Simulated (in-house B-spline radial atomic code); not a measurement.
Configurations of the rutherfordium ion Rf⁸⁺, with energies counted from [Rn] (5f5/2)6 (5f7/2)4. Level of theory: Dirac-Hartree-Fock, average of each configuration as written, Fermi nucleus of rms radius 5.95324 fm; calculated with a B-spline radial code for spherical atoms. Energies include first-order Breit, QED and recoil terms.

Occupations are held fixed; configurations that lie above the ionisation limit could autoionise.

| configuration | E - E(ref) (eV) | highest orbital | its <r> (bohr) |
| --- | --- | --- | --- |
| [Rn] (5f5/2)4 (5f7/2)6 | 7.7913 | 6p3/2 | 1.337 |
| [Rn] (5f5/2)2 (5f7/2)8 | 12.309 | 6p3/2 | 1.336 |
| [Xe] 4f14 5d10 (5f5/2)4 (5f7/2)6 6s2 (6p1/2)1 (6p3/2)4 (7d5/2)1 | 121.75 | 7d5/2 | 3.073 |
| [Xe] 4f14 5d10 (5f5/2)6 (5f7/2)4 6s2 (6p1/2)1 (6p3/2)4 (7g9/2)1 | 146.1 | 7g9/2 | 6.217 |

Order these further configurations by energy, lowest first.
A. [Rn] (5f5/2)5 (5f7/2)5
B. [Rn] (5f5/2)3 (5f7/2)6 (10g9/2)1
C. [Rn] (5f5/2)5 (5f7/2)4 10s1
D. [Xe] 4f14 5d10 (5f5/2)2 (5f7/2)8 6s2 (6p1/2)1 (6p3/2)4 7s1

A (4.3043 eV), D (91.85 eV), C (124.78 eV), B (145.47 eV).

Cost: 9 timed runs behind this took 1.2 to 1.6 s of wall time each (median 1.4 s), on one thread (processor not recorded).
